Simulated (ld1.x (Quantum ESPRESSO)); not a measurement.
**Pseudopotential generation for neptunium: TM, PBE, scalar-relativistic.**

ld1.x (Quantum ESPRESSO) 7.5 input, shortened:

```
&input
   title='Np', zed=93., rel=1, dft='PBE', iswitch=3,
   config='[Rn] 5f4 6d1 7s0 7p0'
 /
 &inputp
   pseudotype=2, tm=.true., lloc=-1, rcloc=2.40,
   nlcc=.false.
 /
4
7S  1  0   0.00   0.00  2.40  2.40  0.0
6P  2  1   6.00   0.00  1.75  1.75  0.0
6D  3  2   1.00   0.00  3.05  3.05  0.0
5F  4  3   4.00   0.00  1.00  1.00  0.0
 &test
   configts(1)='5f4 6p6 6d1 7s0 7p0'
 /
```

All-electron outer shells of the reference configuration (PBE, scalar-relativistic, ld1.x):

```json
{"shell": "5d", "level (eV)": "-117.94", "outermost node (bohr)": "0.42", "outermost maximum (bohr)": "0.78"}
{"shell": "6s", "level (eV)": "-63.28", "outermost node (bohr)": "0.76", "outermost maximum (bohr)": "1.32"}
{"shell": "6p", "level (eV)": "-37.26", "outermost node (bohr)": "0.87", "outermost maximum (bohr)": "1.58"}
{"shell": "5f", "level (eV)": "-17.51", "outermost node (bohr)": "0.43", "outermost maximum (bohr)": "1.02"}
{"shell": "7s", "level (eV)": "-15.17", "outermost node (bohr)": "1.69", "outermost maximum (bohr)": "3.13"}
{"shell": "6d", "level (eV)": "-14.31", "outermost node (bohr)": "1.04", "outermost maximum (bohr)": "2.24"}
{"shell": "7p", "level (eV)": "-10.23", "outermost node (bohr)": "2.11", "outermost maximum (bohr)": "4.08"}
```

Q: Estimate the cutoffs (Ry, on a coarse ladder) from which the occupation-weighted sum of valence levels, in a spherical-Bessel basis at the reference potential, stays within 10 and 1 mRy of its value at 400 Ry.

A: 180 Ry and 230 Ry.

Q: What does a ghost test show?

A: Ghost state, extra bound levels that the all-electron valence spectrum of the same l lacks: s at -45.1 eV. A true bound ghost makes a file unfit for plane-wave use.

Q: Which valence shell sets the plane-wave cutoff?

A: 5f: its level needs 200 Ry to come within 1 mRy, against 50 Ry for 6p.

Its largest configuration-test error is -27 meV (5f4 6p6 6d0 7s2 7p0). 1 of 7 tests not solved or not reliable.

Run time: the calculation behind this took 4.4 s of wall time on one thread (processor not recorded).
